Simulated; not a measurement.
Results of a calculation; reference values are marked as such.
Hs3.5+, 104.5 electrons, occupied as [Rn] 5f14 6d(up 3.5, down 0) 7s1 (fractional occupations, a model configuration). Code: a radial shooting solver on a logarithmic mesh with Libxc functionals. Model: scalar-relativistic Kohn-Sham, LDA (Slater exchange, Perdew-Wang correlation), spin-polarised, spherical densities, point nucleus; open shells are filled with parallel spins first (spin-orbit coupling, left out, can overturn this in heavy ions).

X-ray form factor f0, the Fourier transform of the density (f0(0) = 104.5):

sin(theta)/lambda (1/angstrom),f0 (electrons)
0.05,103.557
0.1,100.910
0.15,97.022
0.2,92.436
0.25,87.603
0.3,82.821
0.4,73.958
0.5,66.302
0.6,59.835
0.8,49.849
1,42.676
1.25,36.154
1.5,31.155
2,23.311

Run time: the calculation behind this took 0.31 s of wall time on one thread (processor not recorded).
